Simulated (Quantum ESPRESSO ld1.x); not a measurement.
One sound ld1.x (Quantum ESPRESSO 7.5) input for the sulfur ion S2+ gives E = -396.5742 hartree in 17 iterations:

```
 &input
    zed=16.0,
    iswitch=1,
    rel=1,
    dft='PW',
    config='[Ne] 3s2 3p2',
    verbosity='high',
    prefix='ld1',
    max_out_wfc=37,
    file_charge='ld1.rho',
 /
```

Changed or added lines, one case at a time, and what came of them:

- confg=1: refused. The program stops in ld1_readin with "reading input namelist": the namelist holds a keyword that &input does not know.
- lsd=2: refused. The program stops in ld1_readin with "lsd not correct": lsd takes 0 or 1.
- config='[Ne] 3s2 3p2 8s1': refused. The program stops in el_config with "wrong main quantum number": the config string takes n from 1 to 7 alone.
- config='[Ne] 3s2 3p2 3p2': refused. The program stops in el_config with "wavefunction 3P found too many times": a shell may stand twice only as spin up and down (lsd = 1) or as its two j (rel = 2, l > 0), within their capacities.
- atom='Xx' (without zed): crashed. The symbol names no element; the program warns, takes a nuclear charge of zero and dies without a result.
- noscf=.true.: ran as typed. With noscf the program prints the levels of a bare nucleus, with no screening and no total energy; they are not those of the atom.
- dft='B3LYP': silently wrong. The run ends normally but computes no exact exchange: ld1.x 7.5 accepts the name and uses a semilocal functional in its place (index line 7 12 9 7 0 0 0). The numbers are not those of the hybrid.
